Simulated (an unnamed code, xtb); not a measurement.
PBE against PBE0 for H4O3Si2 (SMILES O[SiH]1O[SiH2]O1), multiplicity 1. Each level is taken at its own relaxed geometries (xtb for GFN2-xTB; the unnamed code for the rest; where no basis is named, def2-TZVP; DFT functionals carry a dispersion term only where D3 is named).

The structure compared is the lowest at PBE0 among those that both levels reach and that pass the checks made (modes over 15 cm⁻¹, clear bonding, no singlet with degenerate open orbitals and, where defined, T1 under 0.022 for singlets or 0.03 for open shells and <S²> within 0.1 of the pure value). Its geometry at PBE0:

```xyz
9

O      2.0008     0.8436    -0.4684
Si     0.5327     0.2435    -0.7944
O      0.1548    -1.2132    -0.0631
Si    -1.1481    -0.4963     0.7005
O     -0.7505     0.9678    -0.0018
H      2.2810     0.9344     0.4441
H      0.4296     0.2419    -2.2586
H     -2.4577    -1.0276     0.2636
H     -1.0427    -0.4941     2.1778
```
Charge 0, spin multiplicity 1.

| quantity | GFN2-xTB | PBE | PBE0 | PBE − PBE0 |
|---|---|---|---|---|
| O[SiH]1O[SiH2]O1 (Cs) above O[SiH]1O[SiH2]O1 (Cs) [another conformation, H–O–Si–O torsions 129° against 52°] (kcal/mol) | - | 1.3 | 1.3 | +0.1 |
| mean O–H bond (Å) | 0.956 | 0.970 | 0.959 | +0.012 |
| mean O–Si bond (Å) | 1.655 | 1.681 | 1.662 | +0.019 |
| mean Si–H bond (Å) | 1.441 | 1.486 | 1.476 | +0.010 |
| highest mode (cm⁻¹) | 3626 | 3755 | 3918 | -163 |
| harmonic zero-point energy (kcal/mol) | 29.93 | 30.71 | 31.94 | -1.23 |

A dash: that level gave no like point that passes the checks.

Energy differences are electronic, without zero-point terms. The ab initio and DFT runs are restricted. Only some starts were tried; other isomers or loose complexes may lie lower. Modes are matched by rank, not by symmetry. 

PBE0 is itself an approximate functional, so these are differences between two approximations. Differences are taken before rounding.
Bonds are judged by distance (1.2 times the sum of covalent radii, 1.32 for bridging hydrogen, 1.5 where pieces are held stiffly; atoms across a flat four-ring of two O, N, S or halogen bridges, and doubly bridged s-block atoms, are not joined).
